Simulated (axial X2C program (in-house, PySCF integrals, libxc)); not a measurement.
BkNC: the levels of the configuration f8 s2

Calculated with an axial X2C code built on PySCF integrals: two-component X2C with atomic mean-field Coulomb and Gaunt terms, basis Bk dyall-v3z, N dyall-av3z, C dyall-v3z (cores contracted in-house). Orbitals come from Hartree–Fock averaged over the configuration Bk f8 s2; CI then distributes these electrons over the f, s shells of Bk.

Bk–N–C held linear, bonds 2.250 and 1.170 Å (the second held) (near the minimum of the configuration average).

Active spinors (ω > 0):

| shell | ω | ε (eV) | character |
| --- | --- | --- | --- |
| f | 5/2 | -8.33 | 100% Bk f |
| f | 3/2 | -8.27 | 100% Bk f |
| f | 1/2 | -8.16 | 99% Bk f |
| f | 7/2 | -6.92 | 100% Bk f |
| f | 5/2 | -6.87 | 100% Bk f |
| f | 3/2 | -6.81 | 99% Bk f |
| f | 1/2 | -6.72 | 98% Bk f |

Filled shells are left out: they mix freely with the closed shells.

Lowest levels of this model:

```json
{"Ω": "6", "energy (cm⁻¹)": "0", "g∥": "17.60", "μ (D)": "-4.74", "configuration": "100% f8 s2"}
{"Ω": "5", "energy (cm⁻¹)": "191", "g∥": "14.58", "μ (D)": "-4.74", "configuration": "100% f8 s2"}
{"Ω": "4", "energy (cm⁻¹)": "430", "g∥": "11.53", "μ (D)": "-4.73", "configuration": "100% f8 s2"}
{"Ω": "3", "energy (cm⁻¹)": "696", "g∥": "8.48", "μ (D)": "-4.72", "configuration": "100% f8 s2"}
{"Ω": "2", "energy (cm⁻¹)": "954", "g∥": "5.50", "μ (D)": "-4.71", "configuration": "100% f8 s2"}
{"Ω": "1", "energy (cm⁻¹)": "1149", "g∥": "2.67", "μ (D)": "-4.70", "configuration": "100% f8 s2"}
{"Ω": "0", "energy (cm⁻¹)": "1222", "g∥": "0.00", "μ (D)": "-4.69", "configuration": "100% f8 s2"}
{"Ω": "5", "energy (cm⁻¹)": "4569", "g∥": "14.83", "μ (D)": "-4.74", "configuration": "100% f8 s2"}
{"Ω": "4", "energy (cm⁻¹)": "4743", "g∥": "10.93", "μ (D)": "-4.73", "configuration": "100% f8 s2"}
{"Ω": "3", "energy (cm⁻¹)": "4928", "g∥": "7.41", "μ (D)": "-4.72", "configuration": "100% f8 s2"}
{"Ω": "0", "energy (cm⁻¹)": "5070", "g∥": "0.00", "μ (D)": "-4.73", "configuration": "100% f8 s2"}
{"Ω": "2", "energy (cm⁻¹)": "5096", "g∥": "4.33", "μ (D)": "-4.70", "configuration": "100% f8 s2"}
{"Ω": "1", "energy (cm⁻¹)": "5120", "g∥": "2.44", "μ (D)": "-4.71", "configuration": "100% f8 s2"}
{"Ω": "4", "energy (cm⁻¹)": "5609", "g∥": "12.78", "μ (D)": "-4.73", "configuration": "100% f8 s2"}
{"Ω": "1", "energy (cm⁻¹)": "5694", "g∥": "3.26", "μ (D)": "-4.73", "configuration": "100% f8 s2"}
{"Ω": "0", "energy (cm⁻¹)": "5732", "g∥": "0.00", "μ (D)": "-4.71", "configuration": "100% f8 s2"}
{"Ω": "2", "energy (cm⁻¹)": "5801", "g∥": "7.25", "μ (D)": "-4.71", "configuration": "100% f8 s2"}
{"Ω": "3", "energy (cm⁻¹)": "6004", "g∥": "9.70", "μ (D)": "-4.66", "configuration": "100% f8 s2"}
{"Ω": "0", "energy (cm⁻¹)": "7799", "g∥": "0.00", "μ (D)": "-4.73", "configuration": "100% f8 s2"}
{"Ω": "1", "energy (cm⁻¹)": "7884", "g∥": "2.52", "μ (D)": "-4.71", "configuration": "100% f8 s2"}
{"Ω": "2", "energy (cm⁻¹)": "7908", "g∥": "5.02", "μ (D)": "-4.72", "configuration": "100% f8 s2"}
{"Ω": "3", "energy (cm⁻¹)": "8194", "g∥": "9.62", "μ (D)": "-4.68", "configuration": "100% f8 s2"}
{"Ω": "0", "energy (cm⁻¹)": "8653", "g∥": "0.00", "μ (D)": "-4.72", "configuration": "100% f8 s2"}
{"Ω": "0", "energy (cm⁻¹)": "9510", "g∥": "0.00", "μ (D)": "-4.73", "configuration": "100% f8 s2"}
{"Ω": "0", "energy (cm⁻¹)": "10483", "g∥": "0.00", "μ (D)": "-4.68", "configuration": "100% f8 s2"}
```

g∥ is the magnitude of 2⟨Lz + ge Sz⟩ for the +Ω component. μ is positive if the C end is positive.

Question: From Ω and g∥ of the lowest level, whose 2⟨Lz + ge Sz⟩ is positive, find ⟨Sz⟩ and ⟨Lz⟩ (ge = 2.0023).

Answer: Ω = ⟨Lz⟩ + ⟨Sz⟩ = 6 and ⟨Lz⟩ + ge⟨Sz⟩ = 8.800, so ⟨Sz⟩ = 2.79 and ⟨Lz⟩ = 3.21.

Occupations of the active spinors in the lowest level by ω, shell by shell in order of energy: -7/2: 0.00; -5/2: 0.95 0.05; -3/2: 0.88 0.12; -1/2: 0.80 0.20 1.00; 1/2: 0.61 0.40 1.00; 3/2: 0.48 0.52; 5/2: 1.00 1.00; 7/2: 1.00. The leading determinant has weight 0.21 among 270.

This point took 7.6 s on 1 thread of Arm Neoverse N1, with other jobs on the host.

Dynamic correlation is missing, so gaps between terms are too wide and other configurations may lie lower; the lowest level listed is that of this model, not necessarily the ground state. At most 4 roots were kept for each Ω > 0 (twice that for Ω = 0) within 2.2 eV of the lowest, so higher up levels can be missing between those listed; levels with Ω > 0 are doubly degenerate and listed once, Ω = 0 levels singly. The molecule was held linear; bending was not examined.
